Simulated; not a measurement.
CrF$_{2}$O$_{2}$ (SMILES [O]=[Cr](=[O])([F])[F]), singlet, geometry from GFN2-xTB (such geometries of metal compounds can be far from the true shape).

Input for the program:
Input:
```yaml
crystal:
  periodic: [false, false, false]
  atoms:
    - {symbol: Cr, position_ang: [0.05209847, -0.00918190, 0.01711959]}
    - {symbol: O, position_ang: [1.23511899, -0.33445517, -0.92728600]}
    - {symbol: O, position_ang: [0.50205912, 0.02829272, 1.49812372]}
    - {symbol: F, position_ang: [-0.56708148, 1.48699299, -0.39379254]}
    - {symbol: F, position_ang: [-1.11600608, -1.19036352, -0.15927100]}
basis:
  gaussian:
    orbitals: def2-SVPD
hamiltonian:
  xc: {name: wB97M-V}
```

Task: Predict the number of basis functions from WB97M-V/def2-SVPD.

Result: 126

Task: Predict the total energy from WB97M-V/def2-SVPD.

Result: -1394.0984 Eh
